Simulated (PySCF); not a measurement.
C3H4B2Cl2.
Geometry (PBE0-D3(BJ)/def2-SVP, Å), atoms numbered from 1 in this order:
```
atom  x, y, z in Å
B1    -1.5145   -0.7930    0.7750
C2    -0.9744    0.1708   -0.2922
C3    -0.1989    1.4151    0.0602
C4     0.5762    0.4210   -0.2362
B5     1.9226   -0.2430   -0.4833
Cl6    1.9900   -1.8583   -1.1455
Cl7    3.4040    0.6041   -0.0993
H8    -2.3796   -1.5970    0.5130
H9    -1.0313   -0.7720    1.8854
H10   -1.4202    0.1614   -1.2991
H11   -0.3337    2.4657    0.3076
```

Method: PBE0-D3(BJ)/def2-SVP geometry optimisation, gas phase (PySCF).

Masses are those of the commonest isotopes; rigid-rotor values at the optimised geometry. The values belong to one conformer with, in the numbering `[BH2:1][C@H:2]1[CH:3]=[C:4]1[B:5]([Cl:6])[Cl:7]`, H–B1–C2–C3 163° and -20°, C3–C4–B5–Cl6 -171°.

**Question.** Give the principal moments of inertia and the rotational constants in cm⁻¹.

**Answer.** Ia = 208.32, Ib = 417.02, Ic = 583.34 u·Å²; 505379 MHz·u·Å²/I gives 2426, 1212 and 866.4 MHz, that is A = 0.08092, B = 0.04042, C = 0.02890 cm⁻¹.

**Question.** Classify the top.

**Answer.** An asymmetric top; Ray's κ = -0.557.

**Question.** What does the inertial defect say?

**Answer.** Not planar: Δ = Ic − Ia − Ib = -42.00 u·Å². For a rigid frame Δ = −2 Σ m c², so Σ m c² = 21.00 u·Å² lies off the ab plane: 6.61 from hydrogen and 14.39 from heavier atoms. The atom farthest from that plane is 1.94 Å away.

**Question.** List the rotational levels J(Ka,Kc) to J = 3 (cm⁻¹).

**Answer.** Above 0(0,0):
J = 1: 1(0,1) 0.0693, 1(1,1) 0.1098, 1(1,0) 0.1213
J = 2: 2(0,2) 0.2058, 2(1,2) 0.2369, 2(1,1) 0.2715, 2(2,1) 0.3930, 2(2,0) 0.3951
J = 3: 3(0,3) 0.4057, 3(1,3) 0.4264, 3(1,2) 0.4953, 3(2,2) 0.6010, 3(2,1) 0.6112, 3(3,1) 0.8335, 3(3,0) 0.8338
The levels of one J sum to (2J + 1)J(J + 1)(A + B + C)/3.

**Question.** Which lines would a microwave search look for?

**Answer.** The dipole components are |μa| = 0.64 D, |μb| = 1.58 D, |μc| = 0.94 D. Intensities carry the squares of the components, which stand as 0.16 : 1.00 : 0.35 (a : b : c). Some of the stronger lines:

| type | branch | J(Ka,Kc) | MHz | lower level (cm⁻¹) |
| --- | --- | --- | --- | --- |
| a | Q | 3(2,1) ← 3(2,2) | 306 | 0.601 |
| c | Q | 4(1,4) ← 4(0,4) | 359 | 0.665 |
| c | Q | 3(1,3) ← 3(0,3) | 619 | 0.406 |
| a | Q | 4(2,2) ← 4(2,3) | 844 | 0.877 |
| a | Q | 3(1,2) ← 3(1,3) | 2066 | 0.426 |
| b | R | 2(0,2) ← 1(1,1) | 2879 | 0.110 |
| c | R | 1(1,0) ← 0(0,0) | 3638 | 0.000 |
| b | Q | 2(2,0) ← 2(1,1) | 3706 | 0.272 |
| b | Q | 4(1,3) ← 4(0,4) | 3763 | 0.665 |
| b | Q | 4(2,3) ← 4(1,4) | 5983 | 0.677 |
| c | R | 2(1,1) ← 1(0,1) | 6062 | 0.069 |
| c | Q | 4(3,2) ← 4(2,2) | 6285 | 0.905 |
| a | R | 4(0,4) ← 3(0,3) | 7774 | 0.406 |
| b | R | 2(2,0) ← 1(1,1) | 8554 | 0.110 |
| a | R | 4(2,2) ← 3(2,1) | 8801 | 0.611 |
| c | Q | 4(4,1) ← 4(3,1) | 9561 | 1.116 |
| b | R | 4(2,3) ← 3(1,2) | 11431 | 0.495 |
| c | R | 4(3,2) ← 3(2,2) | 15392 | 0.601 |
| b | R | 4(4,0) ← 3(3,1) | 18035 | 0.834 |

**Question.** Estimate the classical rotational partition function at 50 K, 100 K and 298.15 K.

**Answer.** Point group C1, symmetry number σ = 1; q = (√π/σ)·√((kT/h)³/(ABC)), k/h = 20836.6 MHz/K: 37300 at 50 K, 106000 at 100 K, 544000 at 298.15 K.

PBE0-D3(BJ)/def2-SVP frequencies: not computed here. Constants of a rigid frame at the computed geometry: no zero-point averaging, no centrifugal distortion. Quadrupole hyperfine structure (11B, 35Cl) is left out.

Timing: the PBE0-D3(BJ)/def2-SVP geometry optimisation behind this (11 atoms in its input) needed 64 s (wall time) on one thread of Arm Neoverse V1, with a peak memory of 0.52 GiB. The host was shared with other jobs.
